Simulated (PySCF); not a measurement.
Isomers of C8H6O, mass 118.042 u with the commonest isotopes. Theory: PBE0-D3(BJ)/def2-SVP geometry optimisation, gas phase in PySCF. One conformer each, none proved a minimum here; rigid rotors.

**Question.** Order these by rotational constant B, largest first.
A. `[CH:1]#[C:2][c:3]1[cH:4][cH:5][cH:6][c:7]([OH:8])[cH:9]1` with C6–C7–O8–H 180°
B. benzofuran (`C1=CC=C2OC=CC2=C1`)
C. `[CH:1]#[C:2]/[CH:3]=[CH:4]\[c:5]1[cH:6][cH:7][cH:8][o:9]1` with C3–C4–C5–C6 -1°
D. `c1cc2c(coc2)cc1`

**Answer.** B (1666 MHz), D (1609 MHz), A (1200 MHz), C (1091 MHz).

**Question.** Order these by rotational constant A, largest first.
A. `[CH:1]#[C:2][c:3]1[cH:4][cH:5][cH:6][c:7]([OH:8])[cH:9]1` with C6–C7–O8–H 180°
B. `[CH:1]#[C:2]/[CH:3]=[CH:4]\[c:5]1[cH:6][cH:7][cH:8][o:9]1` with C3–C4–C5–C6 -1°
C. `c1ccc2occc2c1` (benzofuran)

**Answer.** B (4033 MHz), C (3932 MHz), A (3411 MHz).

**Question.** Order these by rotational constant C, smallest first.
A. `[CH:1]#[C:2][c:3]1[cH:4][cH:5][cH:6][c:7]([OH:8])[cH:9]1` with C6–C7–O8–H 180°
B. `c1ccc2occc2c1` (benzofuran)
C. `C1=CC2=COC=C2C=C1`
D. `[CH:1]#[C:2]/[CH:3]=[CH:4]\[c:5]1[cH:6][cH:7][cH:8][o:9]1` with C3–C4–C5–C6 -1°

**Answer.** D (858.5 MHz), A (887.5 MHz), C (1144 MHz), B (1170 MHz).

| SMILES | point group | Ia (u·Å²) | Ib (u·Å²) | Ic (u·Å²) | κ | μa (D) | μb (D) | μc (D) |
| --- | --- | --- | --- | --- | --- | --- | --- | --- |
| C#C/C=C\c1ccco1 | Cs | 125.31 | 463.33 | 588.65 | -0.85 | 0.72 | 0.56 | 0.00 |
| c1ccc2cocc2c1 | C2v | 127.77 | 314.14 | 441.91 | -0.67 | 0.26 | 0.00 | 0.00 |
| C#Cc1cccc(O)c1 | Cs | 148.18 | 421.23 | 569.41 | -0.75 | 0.12 | 0.94 | 0.00 |
| c1ccc2occc2c1 | Cs | 128.53 | 303.40 | 431.92 | -0.64 | 0.33 | 0.61 | 0.00 |

Run times: 4 timed runs behind this (PBE0-D3(BJ)/def2-SVP geometry optimisation; inputs of 15 atoms) took 34 to 55 s of wall time each, on one thread of AMD EPYC 9R45 or Arm Neoverse V2 (where recorded). Some hosts were shared with other jobs.
